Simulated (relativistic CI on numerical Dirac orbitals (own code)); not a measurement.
Radial Dirac CI calculation of Mc II.

Command:

```sh
python run_levels.py task.json out
```

Input:

```
atom Mc  Z=115  charge=1  electrons=114
nucleus A=290  rms_radius_fm=6.1036
hamiltonian dirac-coulomb  breit=on  qed=on  c_scale=10
orbitals kli  potential=per-configuration
slater_scale 1
correlation none
mixing on
grid step=0.0125 r_max=590.7
scf mixing=0.4 start=thomas-fermi max_iterations=150 tolerance=2e-08 node_fill=0.05
configurations
  [Rn] 5f14 6d10 7s2 7p2
  [Rn] 5f14 6d10 7s2 7p 7d
  [Rn] 5f14 6d10 7s2 7p 8s
end
```

Output:

```
SCF 1: [Rn] 5f14 6d10 7s2 7p2
 iter      energy (Ha)   residual   last orbital (Ha)
    1    -43616.353284   1.82e+00     -0.31768
    2    -43627.494557   1.82e-01     -0.47705
    3    -43627.789330   9.18e-02     -0.48924
    4    -43627.849992   2.62e-02     -0.49809
    5    -43627.853640   5.06e-03     -0.50309
    6    -43627.854842   1.73e-03     -0.50380
    7    -43627.854656   5.76e-05     -0.50309
    8    -43627.854647   2.58e-05     -0.50307
    9    -43627.854650   2.81e-06     -0.50307
   10    -43627.854650   1.41e-07     -0.50307
   11    -43627.854650   9.03e-09     -0.50307
SCF 2: [Rn] 5f14 6d10 7s2 7p 7d
 iter      energy (Ha)   residual   last orbital (Ha)
    1    -43616.069940   1.83e+00     -0.18886
    2    -43627.221829   1.86e-01     -0.23915
    3    -43627.518676   9.15e-02     -0.23632
    4    -43627.579493   2.55e-02     -0.23179
    5    -43627.583103   4.89e-03     -0.22973
    6    -43627.584292   1.86e-03     -0.22884
    7    -43627.584070   1.50e-04     -0.22851
    8    -43627.584079   1.13e-05     -0.22852
    9    -43627.584082   1.10e-05     -0.22852
   10    -43627.584081   1.59e-07     -0.22852
   11    -43627.584081   2.62e-08     -0.22852
   12    -43627.584081   5.19e-09     -0.22852
SCF 3: [Rn] 5f14 6d10 7s2 7p 8s
 iter      energy (Ha)   residual   last orbital (Ha)
    1    -43616.079715   1.83e+00     -0.19777
    2    -43627.236818   1.88e-01     -0.24726
    3    -43627.535989   9.11e-02     -0.24693
    4    -43627.596572   2.50e-02     -0.24522
    5    -43627.599905   4.75e-03     -0.24463
    6    -43627.601097   1.82e-03     -0.24444
    7    -43627.600880   6.71e-05     -0.24430
    8    -43627.600883   1.67e-05     -0.24430
    9    -43627.600885   3.50e-06     -0.24430
   10    -43627.600884   1.07e-07     -0.24430
   11    -43627.600884   9.23e-09     -0.24430
orbital energies (Ha): 6s -4.2260  6p1/2 -3.1494  6p3/2 -3.1389  6d3/2 -1.3998  6d5/2 -1.3979  7s -0.7219  7p1/2 -0.5041  7p3/2 -0.5031
configuration averages (Ha): Dirac-Coulomb, Breit, QED
  7p2                         -43627.854650    0.685481   20.843436
  7p 7d                       -43627.584081    0.685474   20.843302
  7p 8s                       -43627.600884    0.685476   20.843391
levels: no., configuration, term, J, E (cm-1), weight
   1 7p2                    3P   0                0.0  1.00
   2 7p2                    3P   1               82.7  1.00
   3 7p2                    3P   2              242.0  1.00
   4 7p2                    1D   2             8323.4  1.00
   5 7p2                    1S   0            20562.5  1.00
   6 7p 7d                  3F*  2            58045.6  0.95
   7 7p 7d                  3F*  3            58155.6  1.00
   8 7p 7d                  3F*  4            58278.5  1.00
   9 7p 7d                  1D*  2            58420.2  0.95
  10 7p 8s                  3P*  0            59057.9  0.99
  11 7p 8s                  3P*  1            59130.9  0.97
  12 7p 8s                  3P*  2            59315.2  0.98
  13 7p 8s                  1P*  1            60211.6  0.89
  14 7p 7d                  3D*  1            64467.4  0.98
lowest total energy -43606.345063 Ha
end: converged
```

Against the reference input this run has: start potential thomas-fermi, speed of light × 10, end of the grid at 590.7 bohr. The reference run ends at -50796.753810 Ha with Breit and QED terms. With a changed speed of light or nuclear radius the levels are not those of the real ion, and the QED model is not rescaled.

With so few configurations and no correlation, terms lie too far apart (by 10 to 50 % or more near neutrality), their order can be wrong, and levels of other configurations are missing.

Run time about 0.85 s of CPU on one thread of Neoverse-N1 (shared host).
